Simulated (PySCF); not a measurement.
C₂H₈AlFS, neutral, multiplicity 1.

```xyz
13

Al     0.6402     0.2549    -0.0038
F      1.1610    -0.8372    -1.1924
C      1.1406    -0.1850     1.8367
H      1.0924    -1.2696     2.0363
H      0.4958     0.3221     2.5758
H      2.1770     0.1295     2.0532
C      0.2350     2.0640    -0.6317
H     -0.4227     2.6108     0.0665
H     -0.2525     2.0633    -1.6221
H      1.1562     2.6644    -0.7344
S     -1.7518    -0.6804     0.0244
H     -1.8732    -0.7174    -1.3176
H     -1.3686    -1.9705     0.1024
```
Charge 0, spin multiplicity 1.

Geometry optimised at ωB97X-D3(BJ)/def2-SVP. The structure was generated by enumeration; whether it is a known compound was not checked.

Level of theory: PySCF with KT2/pcSseg-1. Non-relativistic, no solvent.

Computed absolute GIAO shielding of each atom: isotropic value and principal components (ppm):
| atom | σ(iso) | σ11 | σ22 | σ33 | span |
|---|---|---|---|---|---|
| Al1 | 403.1 | 337.0 | 376.8 | 495.5 | 158.5 |
| F2 | 315.0 | 252.4 | 329.3 | 363.3 | 110.9 |
| C3 | 193.9 | 190.1 | 193.4 | 198.3 | 8.2 |
| H4 | 31.9 | 27.5 | 29.8 | 38.5 | 11.0 |
| H5 | 32.0 | 27.9 | 29.8 | 38.2 | 10.3 |
| H6 | 31.6 | 27.4 | 28.3 | 39.2 | 11.8 |
| C7 | 194.0 | 190.2 | 193.6 | 198.3 | 8.1 |
| H8 | 32.0 | 27.9 | 29.8 | 38.2 | 10.3 |
| H9 | 31.9 | 27.5 | 29.8 | 38.5 | 11.0 |
| H10 | 31.6 | 27.4 | 28.3 | 39.2 | 11.8 |
| S11 | 662.2 | 567.1 | 652.6 | 767.0 | 199.9 |
| H12 | 29.0 | 23.7 | 25.1 | 38.4 | 14.7 |
| H13 | 29.1 | 23.6 | 25.1 | 38.4 | 14.8 |
